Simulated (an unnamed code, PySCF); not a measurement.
Compounds of Si with 4 ligands, in which Cl is traded for OH. Quantity: O-Si bond dissociation enthalpy, 298 K, in kcal/mol. Geometries: B3LYP-D3(BJ)/def2-TZVP minima from the unnamed code, one conformer each, not searched for the lowest. Frequencies are from the unnamed code or PySCF. Correlated levels leave the core frozen unless marked. Open shells are spin-unrestricted. Spin-orbit coupling is left out. No relativistic terms. CBS(X,Y): correlation extrapolated as X^-3; Hartree-Fock from the larger set. [CCSD(T)-MP2]/basis is that difference in the basis named. Rows marked 298 K are enthalpies with B3LYP-D3(BJ) harmonic zero-point and thermal terms. The first level has limits of its own.

```
n(OH)                              species (SMILES)  RI-MP2/CBS(cc-pV(T+d)Z,cc-pV(Q+d)Z)+[CCSD(T)-MP2]/cc-pV(T+d)Z (unnamed code)  PBE/def2-TZVPD (unnamed code)  B3LYP-D3(BJ)/def2-TZVPD (unnamed code + dftd3)
-----  --------------------------------------------  ----------------------------------------------------------------------  -----------------------  ----------------------------------------
1      O[Si](Cl)(Cl)Cl, to Cl[Si](Cl)Cl + [OH] (HO)                                                                   132.1                    122.1                                     122.3
2        O[Si](O)(Cl)Cl, to O[Si](Cl)Cl + [OH] (HO)                                                                       ?                        ?                                         ?
3          O[Si](O)(O)Cl, to O[Si](O)Cl + [OH] (HO)                                                                   138.0                    127.7                                     128.6
4            O[Si](O)(O)O, to [OH] (HO) + O[Si](O)O                                                                   138.8                    128.1                                     129.3
```

Q: Fit a straight line through the known rows at each level by least squares, predict the withheld row (n(OH) = 2), and compare with the run.

A: 
- The known rows have mean n(OH) = 2.66667 and Σ(n(OH) - mean)² = 4.6667.
- RI-MP2/CBS(cc-pV(T+d)Z,cc-pV(Q+d)Z)+[CCSD(T)-MP2]/cc-pV(T+d)Z: mean 136.300, Σ(n(OH) - mean)(y - mean) = 10.900, slope 2.336 kcal/mol a step; the line gives 136.300 + (2.336)×(2 - 2.66667) = 134.7; the run gives 135.1, +0.4 from the line, whose largest residual on the known rows is 0.9.
- PBE/def2-TZVPD: mean 125.967, Σ(n(OH) - mean)(y - mean) = 9.867, slope 2.114 kcal/mol a step; the line gives 125.967 + (2.114)×(2 - 2.66667) = 124.6; the run gives 124.8, +0.2 from the line, whose largest residual on the known rows is 1.0.
- B3LYP-D3(BJ)/def2-TZVPD: mean 126.733, Σ(n(OH) - mean)(y - mean) = 11.433, slope 2.450 kcal/mol a step; the line gives 126.733 + (2.450)×(2 - 2.66667) = 125.1; the run gives 125.4, +0.3 from the line, whose largest residual on the known rows is 1.1.
- PBE minus the first level along the series: -10.0, -10.3, -10.3, -10.7 kcal/mol.
